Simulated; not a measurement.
Results of a calculation; reference values are marked as such.
All-electron atom: Pa2+ in [Rn] 5f2 6d1.

Code: a radial shooting solver on a logarithmic mesh with Libxc functionals. Model: scalar-relativistic Kohn-Sham, exchange-only B88, spin-polarised, spherical densities, finite nucleus; open shells are filled with parallel spins first (spin-orbit coupling, left out, can overturn this in heavy ions); Fermi nuclear charge, rms radius 5.6995 fm.

Energy parts (Ry):
total: -54372.5650
kinetic: 63592.6575
electron-nucleus: -137249.6613
Hartree: 20201.3783
exchange: -916.9395

Orbitals (lengths in bohr, moments of r in powers of bohr):
| orbital | occ. | eigenvalue (Ry) | <r> |
|---|---|---|---|
| 1s down | 1 | -8298.709 | 0.01388 |
| 1s up | 1 | -8298.708 | 0.01388 |
| 2s up | 1 | -1546.058 | 0.05827 |
| 2s down | 1 | -1546.057 | 0.05827 |
| 2p up | 3 | -1290.298 | 0.05412 |
| 2p down | 3 | -1290.297 | 0.05412 |
| 3s up | 1 | -389.4836 | 0.1503 |
| 3s down | 1 | -389.4720 | 0.1503 |
| 3p up | 3 | -318.2402 | 0.1543 |
| 3p down | 3 | -318.2282 | 0.1543 |
| 3d up | 5 | -255.1491 | 0.1402 |
| 3d down | 5 | -255.1394 | 0.1402 |
| 4s up | 1 | -99.10314 | 0.3260 |
| 4s down | 1 | -99.09466 | 0.3260 |
| 4p up | 3 | -75.80602 | 0.3506 |
| 4p down | 3 | -75.79883 | 0.3506 |
| 4d up | 5 | -51.93076 | 0.3643 |
| 4d down | 5 | -51.92287 | 0.3643 |
| 4f up | 7 | -26.49244 | 0.3623 |
| 4f down | 7 | -26.48031 | 0.3622 |
| 5s up | 1 | -22.49446 | 0.6825 |
| 5s down | 1 | -22.44973 | 0.6818 |
| 5p up | 3 | -15.34841 | 0.7685 |
| 5p down | 3 | -15.28803 | 0.7674 |
| 5d up | 5 | -7.72810 | 0.9079 |
| 5d down | 5 | -7.64852 | 0.9059 |
| 6s up | 1 | -4.26171 | 1.510 |
| 6s down | 1 | -4.14988 | 1.509 |
| 6p up | 3 | -2.55442 | 1.855 |
| 6p down | 3 | -2.44066 | 1.853 |
| 5f up | 2 | -1.07094 | 1.557 |
| 7s up | 0 | -1.06963 | 3.600 |
| 6d up | 1 | -1.01273 | 2.834 |
| 7s down | 0 | -0.97119 | 3.678 |
| 5f down | 0 | -0.96296 | 1.553 |
| 6d down | 0 | -0.90341 | 2.879 |
| 7p up | 0 | -0.72945 | 4.581 |

The highest occupied level is 6d up at -13.779 eV. The configuration is held as typed, so some empty levels lie below it. Summed over all electrons, <r^2> = 63.03 bohr^2, which gives a Langevin (diamagnetic) susceptibility term of -49.9 x 10^-6 cm^3/mol. The spin density at the nucleus is -20.08 e/bohr^3 (1s 0.03, 2s -0.69, 3s -3.31, 4s 3.42, 5s -17.49, 6s -2.04). The density falls to 0.001 e/bohr^3 at r = 4.12 bohr. The electron density at the nucleus is 6.301e+06 e/bohr^3 (large components only).

The run behind this needed 0.46 s of wall time on one thread (processor not recorded).
